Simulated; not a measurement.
CH₇NSSi₂ (`NC(=S)[SiH2][SiH3]`), relaxed with RKS PBE0-D4/def2-TZVP from a PBE-D4/def2-SVP geometry. The force threshold is 0.005 eV/Å; the program also tests the step.

The species carries charge 0 and has multiplicity 1.

Start:

```xyz
12

N     0.449    1.316    2.000
C     0.725    0.464    0.993
S     1.844   -0.767    1.090
Si   -0.157    0.620   -0.697
Si   -0.648   -1.575   -1.373
H     0.945    1.218    2.893
H    -0.241    2.063    1.902
H    -1.390    1.497   -0.594
H     0.792    1.308   -1.642
H    -1.714   -1.552   -2.443
H    -1.177   -2.345   -0.195
H     0.573   -2.245   -1.932
```

(1) How much energy does the relaxation release, and in how many steps? (An estimate is asked.)

(2) Which bonds change most? (Estimate.)

(3) Give the relaxed structure. (An estimate is asked.)

Results:

(1) The program gave: 1.13 kcal/mol, in 13 steps, 1 of them rejected.

(2) The calculation gave: C2–S3 from 1.667 to 1.646 Å; Si4–H9 from 1.505 to 1.486 Å; Si5–H10 from 1.510 to 1.490 Å; Si4–H8 from 1.517 to 1.498 Å.

(3) The calculation gave: 
```xyz
12

N     0.423    1.286    1.982
C     0.760    0.481    0.974
S     1.939   -0.665    1.065
Si   -0.126    0.606   -0.695
Si   -0.665   -1.566   -1.362
H     0.905    1.207    2.866
H    -0.305    1.973    1.886
H    -1.337    1.476   -0.559
H     0.803    1.280   -1.638
H    -1.700   -1.508   -2.433
H    -1.226   -2.301   -0.199
H     0.530   -2.269   -1.887
```

Wall times of runs on this molecule (12 atoms): PBE0-D4/def2-SVP single point, 1.4 s; PBE0-D4/def2-TZVP relaxation, 67 s; PBE0-D4/def2-TZVP vibrational analysis, 3.4 min. They ran on 4 threads of Arm Neoverse V1. The hosts were shared, so the times are rough. The program was a development build.
